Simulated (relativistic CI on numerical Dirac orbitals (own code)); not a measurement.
# Electric-dipole transitions in Md⁵⁵⁺

Method of calculation: Dirac-Coulomb-Breit CI, KLI orbitals optimised for each configuration, model QED (radiative potential, 1s self-energy scaled to tabulated hydrogen-like ionisation energies), unscaled Slater integrals (own radial code, finite nucleus).

CI space (outside the closed core [Ar] 3d10): 4s²4p⁶4d¹⁰, 4s²4p⁶4d⁹4f, 4s²4p⁵4d¹⁰4f, 4s4p⁶4d¹⁰4f, 4s²4p⁶4d⁹5s, 4s²4p⁶4d⁹5p, 4s²4p⁶4d⁹5d, 4s²4p⁵4d¹⁰5s, 4p⁶4d¹⁰4f², 4p⁶4d⁹4f³, 4p⁵4d¹⁰4f³, 4p⁶4d⁹4f²5s, 4p⁶4d⁹4f²5p, 4p⁶4d⁹4f²5d. Double excitations out of closed p, d and f shells are left out; levels of such configurations are missing from the list, as are those of other unlisted configurations, and high levels can miss mixing partners. These lack a partner that the ground configuration has and come out too high: 4s²4p⁵4d¹⁰5s.

```csv
λ vac (nm),Lower,Upper,A (s⁻¹),gf,Branching (%)
0.89994,4s²4p⁶4d¹⁰ ¹S0 [1],4s²4p⁵4d¹⁰5s ¹P°1 [51],1.99e+13,7.26e-01,83.0
0.98142,4s²4p⁶4d¹⁰ ¹S0 [1],4s²4p⁶4d⁹5p ¹P°1 [44],1.44e+13,6.25e-01,91.0
1.0673,4s²4p⁶4d¹⁰ ¹S0 [1],4s²4p⁶4d⁹5p ³D°1 [37],1.12e+13,5.72e-01,99.5
1.5813,4s²4p⁶4d⁹4f ³F°2 [15],4s²4p⁵4d¹⁰4f ³F2 [39],8.79e+12,1.65e+00,39.8
1.5882,4s²4p⁶4d⁹4f ³P°2 [17],4s²4p⁵4d¹⁰4f ³D3 [40],7.91e+12,2.09e+00,35.5
1.5930,4s²4p⁶4d⁹4f ³H°5 [18],4s²4p⁵4d¹⁰4f ³G4 [41],1.38e+13,4.73e+00,61.6
1.5945,4s²4p⁶4d⁹4f ³H°4 [14],4s²4p⁵4d¹⁰4f ³G3 [38],1.44e+13,3.85e+00,64.6
1.6060,4s²4p⁶4d⁹4f ³G°4 [20],4s²4p⁵4d¹⁰4f ³G4 [41],6.35e+12,2.21e+00,28.3
1.6080,4s²4p⁶4d⁹4f ³F°3 [19],4s²4p⁵4d¹⁰4f ³D3 [40],8.13e+12,2.21e+00,36.5
1.6188,4s²4p⁶4d⁹4f ³G°3 [16],4s²4p⁵4d¹⁰4f ³G3 [38],5.95e+12,1.64e+00,26.7
1.8490,4s²4p⁵4d¹⁰4f ³G5 [26],4s4p⁶4d¹⁰4f ³F°4 [58],9.15e+12,4.22e+00,60.7
1.8499,4s²4p⁵4d¹⁰4f ³G4 [23],4s4p⁶4d¹⁰4f ³F°3 [55],9.45e+12,3.39e+00,62.4
2.6219,4s²4p⁶4d¹⁰ ¹S0 [1],4s²4p⁶4d⁹4f ¹P°1 [21],1.12e+13,3.47e+00,100.0
3.1076,4s²4p⁶4d⁹4f ³F°4 [10],4s²4p⁵4d¹⁰4f ³F4 [28],1.03e+12,1.35e+00,31.5
3.1226,4s²4p⁶4d⁹4f ³H°5 [4],4s²4p⁵4d¹⁰4f ³G4 [23],2.54e+12,3.34e+00,78.5
3.1240,4s²4p⁶4d⁹5s ³D3 [30],4s²4p⁵4d¹⁰5s ³P°2 [50],3.28e+12,2.40e+00,81.5
3.1250,4s²4p⁶4d⁹4f ³H°6 [8],4s²4p⁵4d¹⁰4f ³G5 [26],2.45e+12,3.95e+00,76.5
3.1274,4s²4p⁶4d⁹4f ³D°2 [5],4s²4p⁵4d¹⁰4f ³D2 [24],1.20e+12,8.80e-01,37.2
3.1287,4s²4p⁶4d⁹4f ³F°3 [6],4s²4p⁵4d¹⁰4f ³F3 [25],9.13e+11,9.38e-01,28.0
3.1291,4s²4p⁶4d⁹4f ³G°5 [11],4s²4p⁵4d¹⁰4f ³F4 [28],1.84e+12,2.43e+00,56.0
3.1358,4s²4p⁶4d⁹4f ³G°4 [7],4s²4p⁵4d¹⁰4f ³F3 [25],2.01e+12,2.07e+00,61.7
3.1481,4s²4p⁶4d⁹4f ³F°4 [10],4s²4p⁵4d¹⁰4f ¹F3 [27],1.19e+12,1.24e+00,37.1
3.1618,4s²4p⁶4d⁹4f ³F°3 [6],4s²4p⁵4d¹⁰4f ³D2 [24],1.41e+12,1.05e+00,43.6
3.1792,4s²4p⁶4d⁹4f ³D°3 [12],4s²4p⁵4d¹⁰4f ¹F3 [27],1.21e+12,1.29e+00,37.8
3.7582,4s²4p⁶4d⁹5p ³F°2 [36],4s²4p⁶4d⁹5d ³G3 [66],2.69e+12,3.99e+00,47.9
3.7665,4s²4p⁶4d⁹5p ³F°3 [35],4s²4p⁶4d⁹5d ³G4 [54],2.68e+12,5.13e+00,47.0
4.3674,4s²4p⁶4d⁹5s ³D2 [33],4s²4p⁶4d⁹5p ³F°3 [48],1.70e+12,3.40e+00,99.4
4.3687,4s²4p⁶4d⁹5s ³D3 [30],4s²4p⁶4d⁹5p ³F°4 [42],1.71e+12,4.39e+00,99.8
7.1046,4s²4p⁶4d⁹5p ³F°3 [48],4s²4p⁶4d⁹5d ³G4 [71],5.54e+11,3.77e+00,18.0
7.1071,4s²4p⁶4d⁹5p ³F°4 [42],4s²4p⁶4d⁹5d ³G5 [61],5.54e+11,4.62e+00,17.7
```

Terms are leading LS components. Brackets give the number of a level in order of energy, since labels repeat. The list gives strong lines, with weight on those to low levels, without lines whose two gauges differ by over a factor of 2.5, among the lowest 200 of 2548 levels, so that lines to higher ones, which can be the strongest, are missing. Levels whose partners in the same complex of configurations lie outside the list can be far off, and so can their lines. Rates are taken at the computed energies, electric ones in the length gauge.

At this charge energies of transitions that change n are usually good to better than 1 %, and those within a shell (Δn = 0) to a few per cent.

LS names give the leading component of a level, which can be under half, so a name can repeat, a term be missing and a line seem to break the LS rules.

The run behind this took 2 s on one thread of Arm Neoverse V2. The host was shared with other jobs, which can slow a run.
